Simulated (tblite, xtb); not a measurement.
C₆H₁₇N₂Si, doublet, at a GFN2-xTB geometry. Base run: GFN1-xTB (xtb).

Input for xtb:
```
$ xtb mol.xyz --gfn 1 --uhf 1 --json

# file mol.xyz
26

C      3.79551833     1.05668559     0.47671549
C      2.97078760    -0.15137827     0.03574709
N      1.59815155     0.08325069     0.19528525
Si     0.33858793    -0.98820113    -0.10010172
N     -1.03089899    -0.03766488     0.39780868
C     -2.23672667    -0.68323723     0.80686329
C     -2.97449729    -1.39850284    -0.32855845
C     -1.06691147     1.36784790     0.14421686
C     -1.57214300     1.73780857    -1.25374648
H      4.85758375     0.85595104     0.35928471
H      3.58908112     1.28351768     1.51917645
H      3.53001657     1.92402829    -0.12204740
H      3.20503351    -0.39927559    -1.01337782
H      3.27684778    -1.03620774     0.61759152
H      0.27454706    -2.20184359     0.73253205
H      0.21461642    -1.45078354    -1.50171092
H     -1.97754326    -1.43307055     1.56276927
H     -2.90527168     0.05210016     1.26829047
H     -2.33533697    -2.16355096    -0.75877365
H     -3.25064475    -0.69851899    -1.11207984
H     -3.87740016    -1.86688826     0.05656805
H     -0.03807611     1.72244931     0.24362520
H     -1.69538410     1.85896820     0.89747116
H     -2.62256715     1.48074746    -1.36984618
H     -1.45966307     2.80726034    -1.41390673
H     -0.99300288     1.20548992    -2.00322696
```

Programs used: tblite, xtb; a row that names a program was run with it.

The base run was repeated with changes; each row names its change, and settings that it needs were set with it.

```csv
change,ΔE vs base (kcal/mol),dipole (D),G_solv (kcal/mol),SCF cycles
base,0.000,1.04,-,13
alpb = ether,-6.93,1.26,-7.07,13
gbsa = toluene,-6.94,1.43,-7.06,14
"program = tblite; method = gfn1; option = (--efield, 0,0,0.1)",0.052,-,-,-
program = tblite; method = gfn1,0.000,-,-,-
acc = 0.1,0.000,1.04,-,15
etemp = 10000,-41.69,1.65,-,11
"program = tblite; method = gfn1; option = (--guess, eeq)",0.000,-,-,-
alpb = benzene,-7.13,1.34,-7.21,14
acc = 0.0001,0.000,1.04,-,20
```

ALPB and GBSA are two models with their own fitted parameters for each solvent, which aren't always the measured dielectric constant.
